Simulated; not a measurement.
A set of 12 reactions (group exchange), with CCSD(T)/CBS values in kJ/mol:

```json
{"reaction": "`C=Cc1ccco1` + `N[SiH3]` → `C=C[SiH2]N` + `c1ccoc1`", "ΔE": "-5.2"}
{"reaction": "`OB(Cl)CF` + `CC(O)(O)F` → `OB(O)Cl` + `CC(O)(F)CF`", "ΔE": "-149.1"}
{"reaction": "`BN[SiH2]C=C` + `[SiH3][SiH3]` → `B[SiH2][SiH3]` + `C=C[SiH2]N`", "ΔE": "157.5"}
{"reaction": "`O=C(O)C[SiH2]F` + `F[SiH2]F` → `F[SiH2]C[SiH](F)F` + `O=CO`", "ΔE": "-35.9"}
{"reaction": "`C=C([SiH3])SC` + `FBC[SiH3]` → `FB([SiH3])C[SiH3]` + `C=CSC`", "ΔE": "26.8"}
{"reaction": "`C[SiH](Cl)[SiH2][AlH2]` + `[CH3][SnH3]` → `[AlH2][SiH2][CH2][SnH3]` + `C[SiH2]Cl`", "ΔE": "11.8"}
{"reaction": "`NC[S][GeH3]` + `O[SiH2][CH2][GaH2]` → `O[SiH]([GeH3])[CH2][GaH2]` + `NCS`", "ΔE": "41.2"}
{"reaction": "`[Cl][SnH2][Br]` + CH₄ → `[CH3][SnH2][Cl]` + HBr", "ΔE": "118.4"}
{"reaction": "`BB(C)O` + `BO[SiH2]F` → `BO[SiH](C)F` + `BBO`", "ΔE": "-11.2"}
{"reaction": "`C[S][Au]` + `[BH2][Al]([CH3])[CH3]` → `[BH2][Al]([CH3])[CH2]C` + `[SH][Au]`", "ΔE": "3.4"}
{"reaction": "`C=C([SiH3])SC` + BH₃ → `BC(=C)SC` + SiH₄", "ΔE": "-30.3"}
{"reaction": "`CO[SiH3]` + `C[SiH2][GeH2][F]` → `[F][GeH2][SiH2][SiH3]` + `COC`", "ΔE": "159.3"}
```

Computed with an electronic-structure code on PBE0-D4/def2-TZVP structures; ΔE is electronic, products minus reactants. CCSD(T)/CBS adds triple-zeta CCSD(T) − MP2 to the extrapolated MP2 energy (def2 sets, frozen cores). This one scheme is used for every species. DFT in def2-TZVPP. B3LYP here is the variant with VWN-RPA as its local correlation; programs differ in this. def2 core potentials past Kr. For Au, Br, Ga, Ge, Sn outer-core shells are correlated without core-valence functions, which leaves a few kJ/mol of doubt a bond. Scalar relativity is left out up to krypton. One conformer a species, not always the lowest. Close contacts that the SMILES don't draw, and that count in the energies: Al···Cl 2.52 Å in `C[SiH](Cl)[SiH2][AlH2]`; H···Al 1.96 Å in `[AlH2][SiH2][CH2][SnH3]`; Ga···O 2.24 Å in `O[SiH2][CH2][GaH2]`; Ga···O 2.24 Å in `O[SiH]([GeH3])[CH2][GaH2]`.

Q: Give the mean, mean absolute and largest difference (level minus CCSD(T)/CBS, kJ/mol) for: r2SCAN-D4, PBE0-D4, ωB97M-V, B2PLYP, r2SCAN, PBE0, B3LYP, HF/def2-TZVPP, SCS-MP2/def2-TZVPP, CCSD/def2-TZVPP, HF/def2-QZVPP, MP2/def2-QZVPP, SCS-MP2/def2-QZVPP, CCSD/CBS(def2). (Best estimate.)

A: the program gave:
```
             level  mean  mean absolute  largest
         r2SCAN-D4   0.6            5.4      9.9
           PBE0-D4  -1.1            6.4    -18.7
           ωB97M-V   0.8            2.7      6.7
            B2PLYP   1.5            2.9     -5.6
            r2SCAN   0.5            5.5      9.5
              PBE0  -1.4            6.7    -18.1
             B3LYP   0.4            4.8    -10.2
     HF/def2-TZVPP   2.9            6.1     16.4
SCS-MP2/def2-TZVPP   2.7            4.1      9.6
   CCSD/def2-TZVPP  -0.7            2.0     -6.8
     HF/def2-QZVPP   3.0            6.3     16.8
    MP2/def2-QZVPP   3.2            4.5     12.3
SCS-MP2/def2-QZVPP   2.9            4.1     10.7
    CCSD/CBS(def2)  -0.3            1.2     -2.7
```

The largest T1 diagnostic in the set is 0.025, for `[SH][Au]` (customary mark 0.02).

CCSD(T)/CBS is a level of theory with its own doubt, and the functionals carry their triple-zeta basis error, so these figures describe this set and don't rank the functionals.

Wall-clock times of runs on species here (2 to 15 atoms): PBE0-D4/def2-TZVPP single point (46 runs), 0.25 to 32 s each on 2 to 4 threads, plus one NVIDIA H100 GPU for 2 of the runs; CCSD(T)/def2-QZVPP single point (8 runs), 4.1 s to 8 min each on 2 to 4 threads, plus one NVIDIA H100 GPU for one of the runs; B97M-V/def2-TZVPP single point (37 runs), 1 to 29 s each on 2 to 4 threads, plus one NVIDIA H100 GPU for 2 of the runs; MP2/def2-QZVPP single point (38 runs), 4.2 to 57 s each on 2 to 4 threads, plus one NVIDIA H100 GPU for 3 of the runs; PBE0-D4/def2-TZVP relaxation (46 runs), 0.85 s to 2.5 min each on 2 to 4 threads, plus one NVIDIA H100 GPU for 3 of the runs; PBE0-D4/def2-TZVP vibrational analysis (37 runs), 1.7 s to 5.3 min each on 2 to 4 threads, plus one NVIDIA H100 GPU for 3 of the runs. They ran on various AMD EPYC, Arm Neoverse and Intel Xeon processors (where recorded). Some hosts and some GPUs were shared, so the times are rough. The program was a development build.
